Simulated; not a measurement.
Values are calculated unless marked as measured or tabulated.
Species: Fe+. Configuration: [Ar] 3d6 4s1. Code: a radial shooting solver on a logarithmic mesh with Libxc functionals. Model: Dirac Kohn-Sham, revPBE, spin-unpolarised, spherical densities, finite nucleus; open shells fill j = l - 1/2 first; Fermi nuclear charge, rms radius 3.7377 fm.

Unscreened Slater integrals over Kohn-Sham orbitals (hartree). Large and small components are both included. Empty in this configuration: 4p1/2.

integral,value
"F0(4s1/2,4s1/2)",0.33173
"F0(4s1/2,3d5/2)",0.41702
"G2(4s1/2,3d5/2)",0.055397
"F0(4s1/2,3d3/2)",0.41729
"G2(4s1/2,3d3/2)",0.054838
"F0(4s1/2,3p3/2)",0.42834
"G1(4s1/2,3p3/2)",0.025127
"F0(4s1/2,4p1/2)",0.28902
"G1(4s1/2,4p1/2)",0.18455
"F0(3d5/2,3d5/2)",0.84179
"F2(3d5/2,3d5/2)",0.38091
"F4(3d5/2,3d5/2)",0.23540
"F0(3d5/2,3d3/2)",0.84393
"F2(3d5/2,3d3/2)",0.38192
"G2(3d5/2,3d3/2)",0.38164
"G4(3d5/2,3d3/2)",0.23587
"F0(3d5/2,3p3/2)",0.93216
"F2(3d5/2,3p3/2)",0.43358
"G1(3d5/2,3p3/2)",0.53760
"G3(3d5/2,3p3/2)",0.32375
"F0(3d5/2,4p1/2)",0.33684
"G3(3d5/2,4p1/2)",0.026782
"F0(3d3/2,3d3/2)",0.84608
"F2(3d3/2,3d3/2)",0.38294
"F0(3d3/2,3p3/2)",0.93480
"F2(3d3/2,3p3/2)",0.43499
"G1(3d3/2,3p3/2)",0.53917
"G3(3d3/2,3p3/2)",0.32475
"F0(3d3/2,4p1/2)",0.33699
"G1(3d3/2,4p1/2)",0.033745
"F0(3p3/2,3p3/2)",1.0502
"F2(3p3/2,3p3/2)",0.52470
"F0(3p3/2,4p1/2)",0.34307
"G2(3p3/2,4p1/2)",0.014264
"F0(4p1/2,4p1/2)",0.26040

Cost: the run behind this took 0.07 s of wall time on one thread (processor not recorded).
